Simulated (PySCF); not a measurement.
C3H3, charge -1, singlet, geometry from GFN2-xTB. Base run: DF-M062X/aug-cc-pVDZ (PySCF).

The PySCF input:
```python
from pyscf import gto, scf, dft
import numpy

mol = gto.Mole()
mol.atom = '''
    C     0.00179213   -0.00082963    0.34805219
    C     0.00811735   -0.00375776    1.57647903
    C    -0.00588691    0.00272522   -1.14330257
    H     0.03963094    1.02847941   -1.56026013
    H     0.85557099   -0.54993143   -1.56822380
    H    -0.91933737   -0.46737496   -1.55888795
'''
mol.basis = 'aug-cc-pvdz'
mol.charge = -1
mol.verbose = 4
mol.build()
print('smallest overlap eigenvalue', numpy.linalg.eigvalsh(mol.intor('int1e_ovlp'))[0])

mf = dft.RKS(mol)
mf.xc = 'm062x'
mf = mf.density_fit(auxbasis='def2-universal-jkfit')
mf.kernel()
```

Each row names what was changed in the base input (with any setting that the change needs). In the remove_linear_dep_ rows, lindep, which decides whether the removal is switched on at all, was set to the same value as threshold. All runs used PySCF 2.14.0.

```csv
change,ΔE vs base (mEh),basis functions,orbitals kept,SCF cycles,outcome
base,0.000,96,96,9,converged
remove_linear_dep_ threshold = 1e-5,0.000,96,96,9,converged
remove_linear_dep_ threshold = 1e-6,0.000,96,96,9,converged
remove_linear_dep_ threshold = 1e-4,-,96,-,50,not converged
uncontracted = on (with mol.basis = 'unc-aug-cc-pvdz'),-12.149,138,138,10,converged
remove_linear_dep_ threshold = 1e-8,0.000,96,96,9,converged
cart = on,…,…,…,9,converged
remove_linear_dep_ threshold = 1e-3,-,96,-,50,not converged
remove_linear_dep_ threshold = 1e-2,-,96,-,50,not converged
```

Task: Complete the blanks.

Result: 
- cart = on, ΔE vs base (mEh): -1.134
- cart = on, basis functions: 102
- cart = on, orbitals kept: 101
